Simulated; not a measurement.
A set of 12 reactions (group exchange), with CCSD(T)/CBS values in kJ/mol:

```csv
reaction,ΔE
`NCC(F)F` + `C=C(F)F` → `FC(F)=CC(F)F` + CH₃NH₂,22.7
`C[SiH2]C(F)BF` + `FC=C(Cl)Cl` → `C[SiH2]/C(Cl)=C\F` + `FBC(F)Cl`,-36.8
`O[SiH2]C[Si](O)(Cl)Cl` + `CON` → `N[Si](O)(Cl)Cl` + `COC[SiH2]O`,-154.9
`BC(C)F` + `CO[SiH2][AlH2]` → `BCO[SiH2][AlH2]` + `CCF`,-1.8
`CB(C)[SiH3]` + `CF` → `CB([SiH3])CF` + CH₄,-6.6
`CC[SiH2]O[SiH3]` + `BS` → `[SiH3]O[SiH2]BS` + `CC`,4.8
`CCCl` + `O[SiH2]O` → `O[SiH](O)CCl` + CH₄,-40.6
`C#[C][Hf]([F])([F])[F]` + `NC(F)(F)S` → `[F][Hf]([F])([F])[F]` + `C#CC(N)(F)S`,-147.8
`[OH][GeH2][SiH2]S` + `S=CS` → `S=C[SiH2]S` + `[OH][GeH2][SH]`,-50.0
`CC(=O)O[Si](Cl)(OC(C)=O)OC(C)=O` + `CC(=O)OC(C)C` → `CC(=O)O[Si](OC(C)=O)(OC(C)=O)OC(C)=O` + `CC(C)Cl`,-15.0
`[CH3][Sn]([CH3])([CH3])[CH3]` + `C#[C][SnH2][CH3]` → `C#[C][SnH]([CH3])[CH3]` + `[CH3][SnH]([CH3])[CH3]`,-3.9
`[Cl][Zr]([Cl])([Cl])[Cl]` + `FCI` → `[Cl][Zr]([Cl])([Cl])[I]` + `FCCl`,14.7
```

Calculated with an electronic-structure code (gas phase, PBE0-D4/def2-TZVP geometries, no zero-point term in ΔE). CCSD(T)/CBS is the MP2 limit (def2-TZVPP, def2-QZVPP) plus CCSD(T) − MP2 in def2-TZVPP, frozen cores. This one scheme is used for every species. Functionals use def2-TZVPP. B3LYP here is the variant with VWN-RPA as its local correlation; programs differ in this. Elements past krypton have def2 core potentials. For Ge, Hf, I, Sn, Zr outer-core shells are correlated without core-valence functions, which leaves a few kJ/mol of doubt a bond. Scalar relativity is left out up to krypton. Each species was taken in one conformer, which may not be the lowest.

Q: Give the mean, mean absolute and largest difference (level minus CCSD(T)/CBS, kJ/mol) for: PBE-D4, r2SCAN-D4, PBE0-D4, B3LYP-D4, PBE, r2SCAN, PBE0, HF/def2-TZVPP, SCS-MP2/def2-TZVPP, CCSD/def2-TZVPP, CCSD(T)/def2-TZVPP, HF/def2-QZVPP, SCS-MP2/def2-QZVPP, MP2/CBS(def2). (Estimate.)

A: Computed: 
```json
{"level": "PBE-D4", "mean": "2.7", "mean absolute": "7.4", "largest": "26.2"}
{"level": "r2SCAN-D4", "mean": "1.6", "mean absolute": "4.4", "largest": "17.5"}
{"level": "PBE0-D4", "mean": "1.8", "mean absolute": "4.5", "largest": "16.6"}
{"level": "B3LYP-D4", "mean": "0.7", "mean absolute": "3.4", "largest": "12.3"}
{"level": "PBE", "mean": "3.3", "mean absolute": "7.1", "largest": "24.9"}
{"level": "r2SCAN", "mean": "1.7", "mean absolute": "4.4", "largest": "17.3"}
{"level": "PBE0", "mean": "2.3", "mean absolute": "4.6", "largest": "15.5"}
{"level": "HF/def2-TZVPP", "mean": "-0.8", "mean absolute": "8.3", "largest": "20.6"}
{"level": "SCS-MP2/def2-TZVPP", "mean": "-0.3", "mean absolute": "2.6", "largest": "-6.0"}
{"level": "CCSD/def2-TZVPP", "mean": "0.4", "mean absolute": "2.0", "largest": "7.3"}
{"level": "CCSD(T)/def2-TZVPP", "mean": "0.5", "mean absolute": "1.7", "largest": "6.7"}
{"level": "HF/def2-QZVPP", "mean": "-1.1", "mean absolute": "8.5", "largest": "-21.3"}
{"level": "SCS-MP2/def2-QZVPP", "mean": "-0.9", "mean absolute": "3.0", "largest": "-6.1"}
{"level": "MP2/CBS(def2)", "mean": "-1.6", "mean absolute": "2.9", "largest": "-12.0"}
```

The largest T1 diagnostic in the set is 0.018, for `S=CS` (customary mark 0.02).

CCSD(T)/CBS is a level of theory with its own doubt, and the functionals carry their triple-zeta basis error, so these figures describe this set and don't rank the functionals.

Wall-clock times of runs on species here (5 to 29 atoms): PBE-D4/def2-TZVPP single point (47 runs), 0.3 to 4.8 s each on 2 to 11 threads, plus one NVIDIA H100 GPU for 9 of the runs; r2SCAN-D4/def2-TZVPP single point (47 runs), 0.6 to 8.5 s each on 2 to 11 threads, plus one NVIDIA H100 GPU for 9 of the runs; B3LYP-D4/def2-TZVPP single point (47 runs), 0.4 s to 2.3 min each on 2 to 11 threads, plus one NVIDIA H100 GPU for 9 of the runs; CCSD(T)/def2-QZVPP single point (7 runs), 4.8 s to 4.8 min each on 2 to 4 threads, plus one NVIDIA H100 GPU for 2 of the runs; PBE0-D4/def2-TZVP relaxation (46 runs), 0.85 to 75 s each on 2 to 11 threads, plus one NVIDIA H100 GPU for 10 of the runs; PBE0-D4/def2-TZVP vibrational analysis (31 runs), 1.7 s to 3.5 min each on 2 to 4 threads. They ran on various AMD EPYC, Arm Neoverse and Intel Xeon processors (where recorded). Some hosts and some GPUs were shared, so the times are rough. The program was a development build.
